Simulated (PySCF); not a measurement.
Li, charge -1, singlet; M062X/cc-pVDZ, IEF-PCM(chloroform) in PySCF.

Here is a job for PySCF.
```python
from pyscf import gto, scf, dft, solvent

mol = gto.M(
    atom='''
Li    0.00000000    0.00000000    0.00000000
''',
    basis='cc-pvdz',
    charge=-1,
    verbose=4,
)

mf = dft.RKS(mol)
mf.xc = 'm062x'
mf = mf.PCM()
mf.with_solvent.method = 'IEF-PCM'
mf.with_solvent.eps = 4.7113
mf.with_solvent.r_probe = 0.5
mf.kernel()
```

What the program printed (banner, timings and long lists left out):

```
PySCF version 2.14.0

[INPUT] verbose = 4
[INPUT] num. atoms = 1
[INPUT] num. electrons = 4
[INPUT] charge = -1
[INPUT] spin (= nelec alpha-beta = 2S) = 0
[INPUT] symmetry False subgroup None
[INPUT] Mole.unit = angstrom
[INPUT] Symbol           X                Y                Z      unit          X                Y                Z       unit  Magmom
[INPUT]  1 Li     0.000000000000   0.000000000000   0.000000000000 AA    0.000000000000   0.000000000000   0.000000000000 Bohr   0.0

nuclear repulsion = 0
number of shells = 5
number of NR pGTOs = 26
number of NR cGTOs = 14
basis = cc-pvdz
ecp = {}

******** <class 'pyscf.solvent._attach_solvent.PCMRKS'> ********
method = PCMRKS
initial guess = minao
damping factor = 0
level_shift factor = 0
DIIS = <class 'pyscf.scf.diis.CDIIS'>
diis_start_cycle = 1
diis_space = 8
diis_damp = 0
SCF conv_tol = 1e-09
SCF conv_tol_grad = None
SCF max_cycles = 50
direct_scf = True
direct_scf_tol = 1e-13
XC library pyscf.dft.libxc version 7.1.2
    S. Lehtola, C. Steigemann, M. J. T. Oliveira, and M. A. L. Marques,  SoftwareX 7, 1–5 (2018)
XC functionals = m062x
    Y. Zhao and D. G. Truhlar,  Theor. Chem. Acc. 120, 215 (2008)
    Y. Zhao and D. G. Truhlar,  Theor. Chem. Acc. 120, 215 (2008)
radial grids:
    Treutler-Ahlrichs [JCP 102, 346 (1995); DOI:10.1063/1.469408] (M4) radial grids

becke partition: Becke, JCP 88, 2547 (1988); DOI:10.1063/1.454033
pruning grids: <function nwchem_prune>
grids dens level: 3
symmetrized grids: False
atomic radii adjust function: <function treutler_atomic_radii_adjust>
small_rho_cutoff = 0
******** <class 'pyscf.solvent.pcm.PCM'> (In testing) ********

WARN: PCM is an experimental feature. It is still in testing.
Features and APIs may be changed in the future.

lebedev_order = 29 (302 grids per sphere)
eps = 4.7113
frozen = False
Set gradient conv threshold to 3.16228e-05
Initial guess from minao.
tot grids = 13728
PCM E_diel = -0.000105280228163849
Solvent Energy = -0.000105280228163849
init E= -7.45493799659753
  HOMO = -0.0929001621431687  LUMO = 0.00227686700585209  gap/eV = 2.58990
PCM E_diel = -0.0642364812784998
Solvent Energy = -0.0642364812784998
cycle= 1 E= -7.54569469986155  delta_E= -0.0908  |g|= 0.0395  |ddm|= 0.611
  HOMO = -0.0843361607406606  LUMO = 0.035025137063202  gap/eV = 3.24799
PCM E_diel = -0.0598733810038083
Solvent Energy = -0.0598733810038083
cycle= 2 E= -7.54910703331292  delta_E= -0.00341  |g|= 0.00257  |ddm|= 0.52
  HOMO = -0.0909013421881091  LUMO = 0.0290577855820522  gap/eV = 3.26425
PCM E_diel = -0.0595658836050031
Solvent Energy = -0.0595658836050031
cycle= 3 E= -7.54912065133726  delta_E= -1.36e-05  |g|= 0.000111  |ddm|= 0.038
  HOMO = -0.090917607235862  LUMO = 0.0289998680866631  gap/eV = 3.26312
PCM E_diel = -0.0595691768828455
Solvent Energy = -0.0595691768828455
cycle= 4 E= -7.5491206552117  delta_E= -3.87e-09  |g|= 4.43e-06  |ddm|= 0.000492
  HOMO = -0.0909211384677568  LUMO = 0.02899967597351  gap/eV = 3.26321
PCM E_diel = -0.0595686204081799
Solvent Energy = -0.0595686204081799
cycle= 5 E= -7.54912065525607  delta_E= -4.44e-11  |g|= 1.25e-08  |ddm|= 6.96e-05
  HOMO = -0.090921129907332  LUMO = 0.0289996762665606  gap/eV = 3.26321
PCM E_diel = -0.0595686218200183
Solvent Energy = -0.0595686218200183
Extra cycle  E= -7.54912065525607  delta_E= 8.88e-16  |g|= 5.26e-10  |ddm|= 1.78e-07
converged SCF energy = -7.54912065525607
```
